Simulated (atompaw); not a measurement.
**What one change does to a pseudopotential (uranium (U), PAW (atompaw))**

```json
{
  "Element": "U (Z = 92)",
  "Generator": "atompaw 4.2.0.5",
  "Type": "PAW",
  "Functional": "PBE",
  "Relativity": "scalar-relativistic",
  "Frozen core": "[Xe] 4f14 5d10",
  "Valence charge": "14",
  "Reference configuration": "5f3 6s2 6p6 6d1 7s1 7p1",
  "Partial waves": "6s (bound): rc 1.70 bohr; 7s (bound): rc 3.00 bohr; 6p (bound): rc 2.80 bohr; 7p (bound): rc 3.00 bohr; 6d (bound): rc 3.00 bohr; 6d channel at 1.5 Ry: rc 3.00 bohr; 5f (bound): rc 3.00 bohr; 5f channel at 1.05 Ry: rc 3.00 bohr",
  "Local potential": "vpsmatchnc scheme with l = 4 at 1 Ry, radius 2.60 bohr",
  "Core correction": "smooth core density matched at 2.15 bohr",
  "Augmentation charge": "besselshape compensation charge, radius 2.55 bohr; PAW radius 3.00 bohr; waves and projectors: custom polynom vanderbiltortho"
}
```

Change: wave 6p (bound): rc 2.80 bohr becomes 6p (bound): rc 1.86 bohr.

Cutoffs: the cutoffs (Ry, on a coarse ladder) from which the occupation-weighted sum of valence levels, in a spherical-Bessel basis at the reference potential, stays within 10 and 1 mRy of its value at 400 Ry; they do not see the model core or the augmentation charge, which bear on the density cutoff.

Q: What does the change do?

A: The potential gets harder (21 Ry and 40 Ry → 25 Ry and 40 Ry); both files keep a bound ghost (s).

| quantity | base | changed |
| --- | --- | --- |
| cutoff, loose | 21 Ry | 25 Ry |
| cutoff, tight | 40 Ry | 40 Ry |
| loose cutoff by channel (10 mRy a level) | s 18 Ry, p 8 Ry, d 8 Ry, f 12 Ry | s 18 Ry, p 10 Ry, d 8 Ry, f 12 Ry |
| bound ghosts | s | s |
| s: phases at 3.01 bohr within 0.05 rad from the reference energy up to (Ry; the scan ends near 5) | 3.7 | 3.7 |
| p: phases at 3.01 bohr within 0.05 rad from the reference energy up to (Ry; the scan ends near 5) | 0.8 | 0.5 |
| d: phases at 3.01 bohr within 0.05 rad from the reference energy up to (Ry; the scan ends near 5) | 3.2 | 3.2 |
| f: phases at 3.01 bohr within 0.05 rad from the reference energy up to (Ry; the scan ends near 5) | 4.8 | 4.8 |
| lowest overlap eigenvalue by channel | s 0.58, p 0.80, d 0.92, f 0.96 | s 0.58, p 0.71, d 0.92, f 0.96 |

 A true bound ghost makes a file unfit for plane-wave use even where its test errors are small: the radial tests pick states by their node count and pass the ghost by. The cutoffs see the waves, projectors and local potential, not the compensation charge or the core.

The phases are scanned on a grid, which can step over a narrow ghost, so a range of agreement may be shorter than given.

Time and hardware: of two timed runs behind this, the shorter took 19 s of wall time and the longer 21 s, on one thread (processor not recorded).
